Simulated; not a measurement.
Reaction (isomerisation): `BSC=C` → `CB1CS1`

Program: an electronic-structure code. Geometries: PBE0-D4/def2-TZVP. ΔE: electronic, gas phase. CCSD(T)/CBS is the MP2 limit (def2-TZVPP, def2-QZVPP) plus CCSD(T) − MP2 in def2-TZVPP, frozen cores. Functionals use def2-TZVPP. One conformer a species, not always the lowest.

`BSC=C`:

```xyz
9

B    -0.206   -1.900   -0.890
S    -0.664   -0.207   -0.963
C     0.165    0.542    0.392
C     0.052    1.833    0.666
H     0.525   -2.298   -0.035
H    -0.667   -2.602   -1.735
H     0.776   -0.128    0.988
H    -0.560    2.497    0.067
H     0.578    2.263    1.510
```

`CB1CS1`:

Z-matrix (Å, degrees):
```
C
B 1 1.543
H 1 1.090 2 113.9
H 1 1.095 2 109.7 3 122.1
H 1 1.095 2 109.7 3 -122.1
C 2 1.535 1 146.9 3 -180.0
S 2 1.751 1 144.4 3 0.0
H 6 1.087 2 121.3 1 78.0
H 6 1.087 2 121.4 1 -78.0
```

CCSD(T)/CBS gives -64.4 kJ/mol.

**Question.** Another level gave -58.6 kJ/mol. Which?
A. r2SCAN0-D4/def2-TZVPP
B. BHLYP-D4/def2-TZVPP
C. SCS-MP2/def2-TZVPP
D. HF/def2-TZVPP

**Answer.** B. BHLYP-D4 -58.6, r2SCAN0-D4 -79.7, HF/def2-TZVPP -44.6, SCS-MP2/def2-TZVPP -64.1 kJ/mol.

**Question.** What do rigid-rotor, harmonic-oscillator terms from PBE0-D4/def2-TZVP frequencies (298.15 K, 1 bar) make of the CCSD(T)/CBS value? (Estimate.)

**Answer.** Computed: ΔZPE = +7.7 kJ/mol, ΔH = -56.8 kJ/mol, ΔS = 3 J/(mol·K), ΔG = -57.6 kJ/mol.

Largest T1 diagnostic among the species: 0.014.

From PBE to PBE0 (25 % exact exchange), in def2-TZVPP and without D4, ΔE moves by −4.9 kJ/mol. Leaving LDA and LC-ωPBE aside and taking each functional with its dispersion term where it has one, the values, not all of them listed here, spread over 32.3 kJ/mol, from B97M-V to BLYP-D4. LDA lies −11.1 kJ/mol from PBE without D4.

CCSD(T)/CBS has its own doubt, a few kJ/mol and more with outer-core shells, so smaller differences from it don't rank the levels.

Wall-clock times of runs on species here (9 atoms): BLYP-D4/def2-TZVPP single point (2 runs), 1.6 to 1.9 s each; PBE0-D4/def2-TZVPP single point (2 runs), 2.1 to 2.6 s each; r2SCAN0-D4/def2-TZVPP single point (2 runs), 3.5 to 4 s each; B97M-V/def2-TZVPP single point (2 runs), 6 to 7 s each; PBE0-D4/def2-TZVP relaxation (2 runs), 20 to 30 s each; PBE0-D4/def2-TZVP vibrational analysis (2 runs), 79 s to 1.8 min each. They ran on 2 threads of AMD EPYC 7B13 or AMD EPYC 9B14. The hosts were shared, so the times are rough. The program was a development build.
